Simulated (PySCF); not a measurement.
Isomers of CH8OSSi2.

All values: PBE0/pcSseg-1 (PySCF) at GFN2-xTB geometries, gas phase, one conformer each.

(1) Rank by LUMO energy, highest first.
A. `[CH3:1][Si@H:2]([OH:3])[S:4][SiH3:5]` with C1–Si2–O3–H -146°, C1–Si2–S4–Si5 -57°
B. `[CH3:1][Si@H:2]([OH:3])[SiH2:4][SH:5]` with C1–Si2–O3–H 54°, C1–Si2–Si4–S5 -61°, Si2–Si4–S5–H 54°
C. `[SiH3:1][CH2:2][O:3][SiH2:4][SH:5]` with Si1–C2–O3–Si4 -99°, C2–O3–Si4–S5 177°, O3–Si4–S5–H -3°

(2) Rank by dipole moment, lowest first.
A. `[SiH3:1][CH2:2][O:3][SiH2:4][SH:5]` with Si1–C2–O3–Si4 -99°, C2–O3–Si4–S5 177°, O3–Si4–S5–H -3°
B. `[CH3:1][Si@H:2]([OH:3])[S:4][SiH3:5]` with C1–Si2–O3–H -146°, C1–Si2–S4–Si5 -57°
C. `[CH3:1][Si@H:2]([OH:3])[SiH2:4][SH:5]` with C1–Si2–O3–H 54°, C1–Si2–Si4–S5 -61°, Si2–Si4–S5–H 54°

Answers

(1) A (0.13 eV), C (-0.09 eV), B (-0.52 eV).

(2) B (1.01 D), A (2.82 D), C (3.58 D).

All values together:

```tsv
SMILES	μ (D)	HOMO (eV)	LUMO (eV)	lowest IAO charge (e)	highest IAO charge (e)	lowest Hirshfeld charge (e)	highest Hirshfeld charge (e)
CS[Si@@H](O)[SiH3]	1.13	-6.76	-0.56	-0.790 (O)	+0.823 (Si)	-0.306 (O)	+0.310 (Si)
C[Si@H](O)S[SiH3]	1.01	-7.25	0.13	-0.786 (O)	+1.096 (Si)	-0.304 (O)	+0.404 (Si)
C[Si@H](O)[SiH2]S	3.58	-7.02	-0.52	-0.797 (O)	+0.890 (Si)	-0.311 (O)	+0.344 (Si)
[SiH3]CO[SiH2]S	2.82	-7.22	-0.09	-0.647 (O)	+0.961 (Si)	-0.223 (O)	+0.376 (Si)
```

Conformers: `[CH3:1][S:2][Si@@H:3]([OH:4])[SiH3:5]` with C1–S2–Si3–O4 179°, S2–Si3–O4–H -36°; `[CH3:1][Si@H:2]([OH:3])[S:4][SiH3:5]` with C1–Si2–O3–H -146°, C1–Si2–S4–Si5 -57°; `[CH3:1][Si@H:2]([OH:3])[SiH2:4][SH:5]` with C1–Si2–O3–H 54°, C1–Si2–Si4–S5 -61°, Si2–Si4–S5–H 54°; `[SiH3:1][CH2:2][O:3][SiH2:4][SH:5]` with Si1–C2–O3–Si4 -99°, C2–O3–Si4–S5 177°, O3–Si4–S5–H -3°.

Cost: 4 timed runs behind this (PBE0/pcSseg-1 NMR shielding; inputs of 13 atoms) took 26 to 58 s of wall time each, on one thread of various Arm Neoverse and Intel Xeon processors. The hosts were shared with other jobs.
